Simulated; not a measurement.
Reactions of `C[Se][AlH][F]`.

Calculated with an electronic-structure code (gas phase, PBE0-D4/def2-TZVP geometries, no zero-point term in ΔE). CCSD(T)/CBS is the MP2 limit (def2-TZVPP, def2-QZVPP) plus CCSD(T) − MP2 in def2-TZVPP, frozen cores. This one scheme is used for every species. Functionals use def2-TZVPP. B3LYP here is the variant with VWN-RPA as its local correlation; programs differ in this. For Se outer-core shells are correlated without core-valence functions, which leaves a few kJ/mol of doubt a bond. Scalar relativity is left out up to krypton. Each species was taken in one conformer, which may not be the lowest.

| reaction | r2SCAN-D4 (kJ/mol) | B3LYP-D4 (kJ/mol) | B2PLYP (kJ/mol) | CCSD(T)/CBS(def2) (kJ/mol) |
| --- | --- | --- | --- | --- |
| `C[Se][AlH][F]` + `C=C(Cl)[SiH2]S` → `C=[C](Cl)[AlH][F]` + `C[Se][SiH2]S` | 40 | 38 | 40 | 40 |
| `C[Se][AlH][F]` + `C[SiH](N)Cl` → `C[Se][Al]([F])[Cl]` + `C[SiH2]N` | -39 | -39 | -40 | -40 |
| `C[Se][AlH][F]` + CH₄ → `[CH3][AlH][Se]C` + H–F | 194 | 194 | 198 | 188 |
| `C[Se][AlH][F]` + `[OH][AlH2]` → `C[Se][AlH][OH]` + `[F][AlH2]` | 0 | 0 | 0 | -1 |
| `C[Se][AlH][F]` + fluoromethane → `F[CH2][AlH][F]` + `C[SeH]` | 146 | 140 | 143 | 148 |
| `C[Se][AlH][F]` + H–F → `[F][AlH][F]` + `C[SeH]` | -71 | -75 | -79 | -68 |
| `C[Se][AlH][F]` + `BS` → `C[Se][AlH][BH]S` + H–F | 202 | 203 | 212 | 198 |
| `C[Se][AlH][F]` + `N=CO` → `N=[C](O)[AlH][F]` + `C[SeH]` | 136 | 129 | 131 | 135 |
| `C[Se][AlH][F]` + `C#CBF` → `F[BH][AlH][F]` + `C#C[Se]C` | 246 | 237 | 240 | 242 |
| `C[Se][AlH][F]` + H₂ → `C[Se][AlH2]` + H–F | 172 | 167 | 168 | 165 |

Largest T1 diagnostic: 0.015, for `BS`.

Wall-clock times of runs on species here (2 to 11 atoms): PBE0-D4/def2-TZVPP single point (26 runs), 0.05 to 4.9 s each on 2 to 4 threads; PBE0-D4/def2-TZVP vibrational analysis (23 runs), 0.15 s to 3.4 min each on 2 to 4 threads, plus one NVIDIA H100 GPU for one of the runs. They ran on various AMD EPYC, Arm Neoverse and Intel Xeon processors (where recorded). Some hosts and some GPUs were shared with other jobs. The program was a development build.
